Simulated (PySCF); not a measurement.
Computed shifts of a molecule C₂H₄GeN₂, PBE/pcSseg-1 run with PySCF, GIAO, gas phase, atoms alike by connectivity averaged where their shifts nearly agree, in ppm (number of nuclei): ¹⁵N: 414.3 (1), 350.4 (1). ¹³C: 214.0 (1), 122.0 (1). ¹H: 9.89 (1), 4.81 (3). References: ¹⁵N against NH3 (σ = 267.0 ppm); ¹³C against TMS (σ = 182.0 ppm); ⁷³Ge against GeH4 (σ = 1614.4 ppm); ¹H against TMS (σ = 31.49 ppm), references at their B3LYP-D3(BJ)/def2-TZVP geometries, non-relativistic. Geometry optimised at B3LYP-D3(BJ)/def2-SVP. The values are those of a single conformer.

### Question
Identify the compound among the candidates.
A) [CH]1=NC=[N][GeH2]1
B) N#C/N=[CH]\[GeH3]
C) C1=[N][GeH2][N]=C1
D) N#C/C=[N]\[GeH3]

### Answer
B, N#C/N=[CH]\[GeH3]
